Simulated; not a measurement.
Geometry (Å), basis def2-QZVPPD:
```xyz
3

Li     0.00000     0.00000    -1.25869
O      0.00000     0.00000     0.31385
H      0.00000     0.00000     1.26524
```

Output of a run of the program:

```
WARN dft: RAYON_NUM_THREADS=1 ignored (pool sized by the plan → 1); use --threads N
Functional definition: HF
integrals: 0.41 GiB planned
781 factors; integrals over basis functions are off by at most 1.2e-3 eV
mean field: 0.29 GiB planned
mean field evaluation 1: about -2253.5231 eV, gradient 1.3e1 eV
mean field evaluation 2: about -2253.5244 eV, gradient 1.3e1 eV
mean field evaluation 4: about -2254.3281 eV, gradient 1.7e0 eV
mean field evaluation 8: about -2254.3976 eV, gradient 1.7e-2 eV
mean field evaluation 16: about -2254.3269 eV, gradient 1.7e0 eV
mean field evaluation 32: about -2254.3976 eV, gradient 1.2e-2 eV
mean field evaluation 64: about -2254.4099 eV, gradient 1.1e0 eV
mean field evaluation 96: about -2252.8780 eV, gradient 1.4e-1 eV
mean field evaluation 128: about -2252.9037 eV, gradient 9.4e-3 eV
mean field evaluation 160: about -2251.3025 eV, gradient 4.3e0 eV
mean field evaluation 192: about -2251.3842 eV, gradient 5.7e-2 eV
mean field evaluation 224: about -2250.8524 eV, gradient 4.1e-1 eV
mean field evaluation 256: about -2251.3906 eV, gradient 1.0e-1 eV
mean field evaluation 288: about -2252.9037 eV, gradient 2.5e-2 eV
mean field evaluation 320: about -2252.8789 eV, gradient 2.0e-2 eV
mean field evaluation 352: about -2252.7697 eV, gradient 3.4e-4 eV
mean field evaluation 384: about -2251.3897 eV, gradient 9.7e-3 eV
mean field -2254.39763502 eV, -82.8475850014 hartree, gradient 2.7e-6 eV, S^2 2.005957; 9 other end points of the search recorded, 0 dependent functions left out
determinant -2254.39763502 eV, -82.8475850014 hartree, with singles and doubles -2260.71650677 eV, -83.0797992552 hartree
determinant -2252.90374561 eV, -82.7926855780 hartree, with singles and doubles -2259.29041908 eV, -83.0273914993 hartree
determinant -2252.87887805 eV, -82.7917717120 hartree, with singles and doubles -2259.17525200 eV, -83.0231591872 hartree
determinant -2252.76966839 eV, -82.7877583311 hartree, with singles and doubles -2259.05865040 eV, -83.0188741571 hartree
determinant -2251.38984748 eV, -82.7370508480 hartree, with singles and doubles -2257.64594296 eV, -82.9669581163 hartree
2 core orbitals not correlated
reference -2254.39763502 eV, -82.8475850014 hartree; 5, 3 occupied and 127, 129 virtual orbitals, 781 factors
second order -5.89790917 eV of doubles, -0.00000000 eV of singles
coupled cluster: 1.02 GiB planned
cycle   1  -6.22526677 eV  change   -7.3e-1 eV  update   2.0e-2
cycle   2  -6.24501139 eV  change   -2.0e-2 eV  update   8.0e-3
cycle   3  -6.24534186 eV  change   -3.3e-4 eV  update   5.1e-3
cycle   4  -6.24609131 eV  change   -7.5e-4 eV  update   3.0e-3
cycle   5  -6.24752365 eV  change   -1.4e-3 eV  update   1.5e-3
cycle   6  -6.24742636 eV  change    9.7e-5 eV  update   4.2e-4
cycle   7  -6.24744301 eV  change   -1.7e-5 eV  update   1.2e-4
cycle   8  -6.24744983 eV  change   -6.8e-6 eV  update   4.8e-5
cycle   9  -6.24743658 eV  change    1.3e-5 eV  update   1.7e-5
cycle  10  -6.24743574 eV  change    8.5e-7 eV  update   7.1e-6
perturbative correction -0.16988259 eV, -0.0062430702 hartree
Total energy: -2260.81495335 eV, -83.0834171002 hartree
```

### Question
Write an input that produces this run.

### Answer
One answer among several that fit: 
```yaml
crystal:
  periodic: [false, false, false]
  atoms:
    - {symbol: Li, position_ang: [-0.00000000, -0.00000000, -1.25868851]}
    - {symbol: O, position_ang: [0.00000000, 0.00000000, 0.31385345]}
    - {symbol: H, position_ang: [0.00000000, 0.00000000, 1.26523792]}
basis:
  gaussian:
    orbitals: def2-QZVPPD.json
magnetization: {spin_polarized: true, initial_magnetization: 2}
correlation: {method: ccsd_t, electrons: outside_noble_gas}
``` A basis named .json is the Basis Set Exchange file of that set.

Keys are those of the program.
